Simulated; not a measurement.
Reactions of BGeH$_{6}$NO$_{2}$, SMILES `[NH2][GeH2][B](O)O`.

Isolated molecules relaxed with PBE0-D4/def2-TZVP; ΔE leaves out vibrations. CCSD(T)/CBS adds triple-zeta CCSD(T) − MP2 to the extrapolated MP2 energy (def2 sets, frozen cores). This one scheme is used for every species. Functionals use def2-TZVPP. def2 core potentials past Kr. For Ge, I, Se, Te outer-core shells are correlated without core-valence functions, which leaves a few kJ/mol of doubt a bond. Scalar relativity is left out up to krypton. Each species was taken in one conformer, which may not be the lowest.

| reaction | ωB97M-V (kJ/mol) | CCSD/CBS(def2) (kJ/mol) | B2PLYP (kJ/mol) | HF/CBS(def2) (kJ/mol) |
| --- | --- | --- | --- | --- |
| `[NH2][GeH2][B](O)O` + `OBF` → `[NH2][GeH2][O]BF` + `OBO` | -67 | -67 | -72 | -93 |
| `[NH2][GeH2][B](O)O` + `C=CCO` → `C=CCOB(O)O` + `[NH2][GeH3]` | -138 | -138 | -139 | -165 |
| `[NH2][GeH2][B](O)O` + `BCCI` → `B[CH2][GeH2][NH2]` + `OB(O)CI` | -67 | -65 | -64 | -62 |
| `[NH2][GeH2][B](O)O` + `[NH2][GeH2][OH]` → `[NH2][GeH2][O][GeH2][NH2]` + `OBO` | -83 | -82 | -85 | -101 |
| `[NH2][GeH2][B](O)O` + `C[SeH]` → `C[Se]B(O)O` + `[NH2][GeH3]` | -68 | -69 | -68 | -75 |
| `[NH2][GeH2][B](O)O` + `C[SiH2]O` → `C[SiH2]OB(O)O` + `[NH2][GeH3]` | -148 | -147 | -147 | -177 |
| `[NH2][GeH2][B](O)O` + `[SiH3][TeH]` → `OB(O)[Te][SiH3]` + `[NH2][GeH3]` | -53 | -52 | -53 | -52 |
| `[NH2][GeH2][B](O)O` + `N[SiH2]N` → `N[SiH2][NH][GeH2][NH2]` + `OBO` | -44 | -46 | -46 | -60 |
| `[NH2][GeH2][B](O)O` + H₂O → `OB(O)O` + `[NH2][GeH3]` | -142 | -138 | -144 | -173 |
| `[NH2][GeH2][B](O)O` + `OB(O)O` → `OB(O)OB(O)O` + `[NH2][GeH3]` | -130 | -129 | -130 | -155 |

Q: Give the CCSD(T)/CBS values in the same order. (An estimate is asked.)

A: the program gave: -65, -134, -66, -82, -69, -143, -54, -45, -133, -126 kJ/mol.

Largest T1 diagnostic: 0.013, for `OBF`.

Wall times of runs on species here (3 to 14 atoms): PBE0-D4/def2-TZVPP single point (23 runs), 0.2 to 9.5 s each on 2 to 4 threads, plus one NVIDIA H100 GPU for 4 of the runs; PBE0-D4/def2-TZVP vibrational analysis (14 runs), 0.8 s to 3.9 min each on 2 to 4 threads. They ran on various AMD EPYC and Arm Neoverse processors (where recorded). Some hosts and some GPUs were shared, and the program was a development build.
